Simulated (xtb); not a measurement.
NO, charge -1, triplet, geometry from GFN2-xTB (a state made from the parent by changing its charge; the spin is typed, not shown lowest); GFN2-xTB run with xtb.

Here is a job for xtb.
```
$ xtb mol.xyz --gfn 2 --chrg -1 --uhf 2 --acc 1000 --json

# file mol.xyz
2

N     -0.00000000    -0.00000000    -0.69049268
O      0.00000000     0.00000000     0.60418109
```

The log (banner, timings and long lists left out):

```
   ID    Z sym.   atoms
    1    7 N      1
    2    8 O      2

           -------------------------------------------------
          |                Calculation Setup                |
           -------------------------------------------------

           -------------------------------------------------
          |                 G F N 2 - x T B                 |
           -------------------------------------------------

          ...................................................
          :                      SETUP                      :
          :.................................................:
          :  # basis functions                   8          :
          :  # atomic orbitals                   8          :
          :  # shells                            4          :
          :  # electrons                        12          :
          :  max. iterations                   250          :
          :  Hamiltonian                  GFN2-xTB          :
          :  restarted?                      false          :
          :  GBSA solvation                  false          :
          :  PC potential                    false          :
          :  electronic temp.          300.0000000     K    :
          :  accuracy                 1000.0000000          :
          :  -> integral cutoff          0.2000000E+02      :
          :  -> integral neglect         0.1000000E-04      :
          :  -> SCF convergence          0.1000000E-02 Eh   :
          :  -> wf. convergence          0.1000000E+00 e    :
          :  Broyden damping             0.4000000          :
          :  net charge                         -1          :
          :  unpaired electrons                  2          :
          ...................................................

 iter      E             dE          RMSdq      gap      omega  full diag
   1     -6.9839809 -0.698398E+01  0.707E+00   12.35       0.0  T
   2     -7.0078164 -0.238355E-01  0.218E+00   12.67       1.0  T
   3     -7.0117470 -0.393053E-02  0.199E+00   12.56       1.0  T
   4     -7.0129606 -0.121358E-02  0.209E-01   12.60       1.0  T
   5     -7.0129581  0.242029E-05  0.210E-01   12.58       1.0  T
   6     -7.0130101 -0.519808E-04  0.249E-02   12.59       2.8  T

   *** convergence criteria satisfied after 6 iterations ***

 transition dipole moment (au) for excitation:           6           7
     X       Y       Z
  -0.0000   0.0000   0.0000  total (au/Debye):    0.000   0.000
 dE (eV)             :    0.000
 oscillator strength :  0.85125E-48

         :::::::::::::::::::::::::::::::::::::::::::::::::::::
         ::                     SUMMARY                     ::
         :::::::::::::::::::::::::::::::::::::::::::::::::::::
         :: total energy              -7.004681502046 Eh    ::
         :: gradient norm              0.000259553258 Eh/a0 ::
         :: HOMO-LUMO gap             12.586212814554 eV    ::
         ::.................................................::
         :: SCC energy                -7.013010112301 Eh    ::
         :: -> isotropic ES            0.212190319431 Eh    ::
         :: -> anisotropic ES         -0.009157803221 Eh    ::
         :: -> anisotropic XC          0.002970600932 Eh    ::
         :: -> dispersion             -0.000351580692 Eh    ::
         :: repulsion energy           0.008328610255 Eh    ::
         :: add. restraining           0.000000000000 Eh    ::
         :: total charge              -1.000000000000 e     ::
         :::::::::::::::::::::::::::::::::::::::::::::::::::::

           -------------------------------------------------
          |                Property Printout                |
           -------------------------------------------------

    * Orbital Energies and Occupations

         #    Occupation            Energy/Eh            Energy/eV
      -------------------------------------------------------------
         1        2.0000           -0.3765709             -10.2470
         2        2.0000           -0.2732333              -7.4351
         3        2.0000           -0.1885531              -5.1308
         4        2.0000           -0.1885531              -5.1308
         5        2.0000           -0.1396809              -3.8009
         6        1.0000            0.0006077               0.0165
         7        1.0000            0.0006077               0.0165 (HOMO)
         8                          0.4631426              12.6028 (LUMO)
      -------------------------------------------------------------
                  HL-Gap            0.4625348 Eh           12.5862 eV
             Fermi-level            0.0811693 Eh            2.2087 eV

     #   Z          covCN         q      C6AA      α(0)
     1   7 N        0.922    -0.459    31.976     8.172
     2   8 O        0.922    -0.541    24.677     6.662

 Mol. C6AA /au·bohr⁶  :        112.673840
 Mol. C8AA /au·bohr⁸  :       2385.436888
 Mol. α(0) /au        :         14.833759

Wiberg/Mayer (AO) data.
largest (>0.10) Wiberg bond orders for each atom

 ---------------------------------------------------------------------------
     #   Z sym  total        # sym  WBO       # sym  WBO       # sym  WBO
 ---------------------------------------------------------------------------
     1   7 N    1.822 --     2 O    1.822
     2   8 O    1.822 --     1 N    1.822
 ---------------------------------------------------------------------------

Topologies differ in total number of bonds
Writing topology from bond orders to xtbtopo.mol

molecular dipole:
                 x           y           z       tot (Debye)
 q only:        0.000       0.000      -0.019
   full:       -0.000      -0.000       0.167       0.423
molecular quadrupole (traceless):
                xx          xy          yy          xz          yz          zz
 q only:        0.743       0.000       0.743       0.000       0.000      -1.487
  q+dip:        1.362       0.000       1.362      -0.000      -0.000      -2.725
   full:        1.370       0.000       1.370      -0.000      -0.000      -2.740

           -------------------------------------------------
          | TOTAL ENERGY               -7.004681502046 Eh   |
          | GRADIENT NORM               0.000259553258 Eh/α |
          | HOMO-LUMO GAP              12.586212814554 eV   |
           -------------------------------------------------

normal termination of xtb
```
